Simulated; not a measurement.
Values are calculated unless marked as measured or tabulated.
Correlation energies from several functionals, in hartree. Species: Au [Xe] 4f14 5d10 6s1; Cm67+ [Ar] 3d10 4s1; Be2+ [He]; Hg [Hg]; Rb [Kr] 5s1. Level of theory: non-relativistic Kohn-Sham, exchange-only LDA, spin-polarised, spherical densities, point nucleus (a radial shooting solver on a logarithmic mesh with Libxc functionals). Every spin shell is full or empty, so the densities are truly spherical. Functionals are evaluated on that one density, not self-consistently.

| functional | Au | Cm67+ | Be2+ | Hg | Rb |
|---|---|---|---|---|---|
| PW92 | -8.2009 | -3.9377 | -0.14954 | -8.3188 | -3.3423 |
| VWN5 | -8.2346 | -3.9487 | -0.15033 | -8.3525 | -3.3574 |
| Wigner | -4.2574 | -1.5912 | -0.10414 | -4.3252 | -1.9266 |
| Chachiyo | -8.1100 | -3.9181 | -0.14631 | -8.2271 | -3.2947 |
| PBE | -4.8286 | -1.7123 | -0.045548 | -4.8986 | -1.7958 |
| PBEsol | -5.4058 | -1.9790 | -0.058113 | -5.4844 | -2.0525 |
| P86 | -5.4250 | -2.3984 | -0.047922 | -5.5063 | -2.0465 |
| AM05 | -7.7257 | -3.6647 | -0.13030 | -7.8373 | -3.0896 |
| TPSS | -4.8253 | -1.7146 | -0.046588 | -4.8970 | -1.7976 |
| revTPSS | -4.8668 | -1.7246 | -0.049114 | -4.9400 | -1.8249 |
| SCAN | -4.8733 | -1.7254 | -0.041471 | -4.9435 | -1.7974 |
| r2SCAN | -4.8872 | -1.7293 | -0.041471 | -4.9593 | -1.8123 |
| B95 | -5.9777 | -2.5935 | -0.055536 | -6.0705 | -2.1606 |
| Tao-Mo | -4.7199 | -1.6553 | -0.031619 | -4.7892 | -1.7162 |

Time and hardware: 5 timed runs behind this needed 0.09 to 0.43 s of wall time each (median 0.27 s), on one thread (processor not recorded).
